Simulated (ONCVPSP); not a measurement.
gadolinium ONCV: all-electron and pseudo phase curves

```json
{"Element": "gadolinium (Gd)", "Generator": "ONCVPSP 4.0.1", "Type": "optimised norm-conserving Vanderbilt (ONCV)", "Functional": "PBE", "Relativity": "scalar-relativistic", "Frozen core": "[Xe]", "Valence charge": "10", "Reference configuration": "4f7 5d1 6s2", "Partial waves": "6s: rc 2.85 bohr, ncon 4, nbas 8, qcut 1.9 1/bohr, 2 projectors, debl 2.4 Ha; p scattering state at 0.06 Ha: rc 3.10 bohr, ncon 4, nbas 7, qcut 3 1/bohr, 3 projectors, debl 0.8 Ha; 5d: rc 2.80 bohr, ncon 5, nbas 9, qcut 4.6 1/bohr, 2 projectors, debl 1.3 Ha; 4f: rc 0.70 bohr, ncon 3, nbas 6, qcut 14.6 1/bohr, local", "Local potential": "the f channel", "Core correction": "Teter function, fcfact 2, rcfact 1.65"}
```

In the p channel the program set the typed energies aside and used 0.050, 0.850, 1.650 Ha.

The phase is arctan(r·R′/R) of the radial function R(r), unwrapped; energies in Ha, scanned from -2 to 5 Ha. A pole is an energy at which the radial function vanishes at the test radius. The pseudo phase is shifted by a multiple of π to meet the all-electron one at the reference energy, and phase errors are pseudo minus all-electron; the curves can meet again beyond the range given. Levels narrower than the energy grid can be missing from the lists of poles.

Task: For each channel, where are the poles, and over which energies does the pseudopotential scatter like the atom?

Result:

```tsv
channel	radius (bohr)	reference energy (Ha)	poles, all-electron	poles, pseudo	unbroken range about the reference energy with phases within 0.05 rad	phase error 1 Ha above the reference energy (rad)
s	2.89	-0.15	-1.80, 1.27	1.18, 1.90	-1.5 to 1.8	-0.014
p	3.14	0.05	-0.96, 1.45	-0.96, 1.45, 4.87	above -1.0	+0.000
d	2.83	-0.09	0.32, 3.28	0.32, 3.28	the whole range	-0.000
f	0.71	-0.32	none	none	the whole range	+0.003
```

Note: ghosts flagged at negative energy: s at -1110.0 eV, s at -311.3 eV, p at -442.3 eV, p at -26.6 eV, d at -70.5 eV; GHOST(+) flagged for s at 51.1 eV, p at 173.1 eV. A true bound ghost makes a file unfit for plane-wave use.

Phases in the f channel:

| E (Ha) | all-electron | pseudo |
| --- | --- | --- |
| -1.98 | -0.518 | -0.503 |
| -1.62 | -0.634 | -0.625 |
| -1.26 | -0.739 | -0.735 |
| -0.90 | -0.833 | -0.832 |
| -0.54 | -0.916 | -0.916 |
| -0.18 | -0.990 | -0.990 |
| 0.18 | -1.054 | -1.054 |
| 0.54 | -1.112 | -1.109 |
| 0.90 | -1.162 | -1.158 |
| 1.26 | -1.207 | -1.201 |
| 1.62 | -1.248 | -1.239 |
| 1.98 | -1.284 | -1.273 |
| 2.34 | -1.317 | -1.303 |
| 2.70 | -1.346 | -1.330 |
| 3.06 | -1.373 | -1.354 |
| 3.42 | -1.398 | -1.377 |
| 3.78 | -1.421 | -1.397 |
| 4.14 | -1.443 | -1.416 |
| 4.50 | -1.463 | -1.433 |
| 4.86 | -1.482 | -1.449 |

Timing: the ONCVPSP run behind this took 5.4 s (wall time) on one thread (processor not recorded).
